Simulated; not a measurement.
A nudged elastic band was laid between two geometries of CH9BOSi2 (14 atoms, charge 0, multiplicity 1).

Method: RKS BLYP-D4/6-31G.

```json
{
 "movable images": "7",
 "climbing image": "yes",
 "spring": "5.0 eV/Å²",
 "optimiser": "quadratic models (default)",
 "start path": "through a guess of the saddle point",
 "force threshold": "0.03 eV/Å",
 "iteration limit": "33",
 "end points": "relaxed"
}
```

Initial state:

```xyz
14
Properties=species:S:1:pos:R:3
B -2.145 0.265 0.497
O -0.950 0.294 1.180
C 0.416 0.287 0.547
Si 0.546 1.183 -1.191
Si 1.022 -1.568 0.547
H -3.130 0.238 1.177
H -2.179 0.272 -0.706
H 1.044 0.858 1.252
H -0.258 2.459 -1.177
H 2.010 1.510 -1.383
H 0.092 0.307 -2.331
H 1.041 -2.106 1.955
H 2.411 -1.649 -0.046
H 0.067 -2.379 -0.293
```

Final state:

```xyz
14
Properties=species:S:1:pos:R:3
B -2.064 0.335 0.743
O -0.793 0.379 1.269
C 0.483 0.310 0.473
Si 0.406 1.099 -1.318
Si 1.064 -1.553 0.509
H -2.957 0.367 1.539
H -2.248 0.276 -0.445
H 1.201 0.909 1.060
H -0.370 2.393 -1.281
H 1.839 1.381 -1.711
H -0.202 0.171 -2.338
H -0.001 -2.396 -0.147
H 1.265 -2.006 1.933
H 2.362 -1.695 -0.255
```

Question: What changes between the two ends?

Answer: No bond is made or broken. The dihedral Si4–C3–Si5–H13 goes from 52 to 173°. The two ends are copies of one structure, up to a mirror image or an exchange of like atoms.

Question: Give the energies along the band, and the barrier.

Answer: The forces met the threshold. The highest image is number 4 of 0 to 8, 0.076 eV above the ends, which have the same energy within 2 meV. A vibrational analysis at the climbing image gives one clearly imaginary mode, 123i cm⁻¹: a first-order saddle point. Limits of this set-up: no polarisation functions.

| image | path coordinate (Å) | energy (eV) | dihedral Si4–C3–Si5–H13 (°) |
| --- | --- | --- | --- |
| 0 | 0.00 | 0.000 | 52 |
| 1 | 0.67 | 0.010 | 64 |
| 2 | 1.35 | 0.034 | 80 |
| 3 | 2.02 | 0.063 | 97 |
| 4 | 2.70 | 0.076 | 114 |
| 5 | 3.27 | 0.065 | 128 |
| 6 | 3.85 | 0.039 | 143 |
| 7 | 4.43 | 0.012 | 158 |
| 8 | 5.00 | 0.000 | 173 |

Question: What is the geometry of the highest image?

Answer: 
```xyz
14
Properties=species:S:1:pos:R:3
B -2.159 0.345 0.638
O -0.918 0.240 1.219
C 0.402 0.277 0.505
Si 0.411 1.090 -1.279
Si 1.154 -1.539 0.536
H -3.091 0.265 1.386
H -2.287 0.510 -0.547
H 1.038 0.910 1.147
H -0.251 2.446 -1.262
H 1.876 1.252 -1.620
H -0.234 0.215 -2.321
H 0.148 -2.469 1.162
H 2.439 -1.559 1.332
H 1.458 -2.011 -0.868
```

Question: What are the harmonic wavenumbers there?

Answer: 123i, 53, 173, 195, 219, 252, 373, 433, 473, 532, 544, 601, 717, 766, 805, 844, 873, 895, 899, 905, 908, 984, 1013, 1110, 1163, 1256, 1345, 2088, 2097, 2114, 2123, 2142, 2144, 2532, 2646, 2997 cm⁻¹.

Time of the run: 10 min on 1 thread of Arm Neoverse V2, on a shared host, peak memory 0.13 GiB.
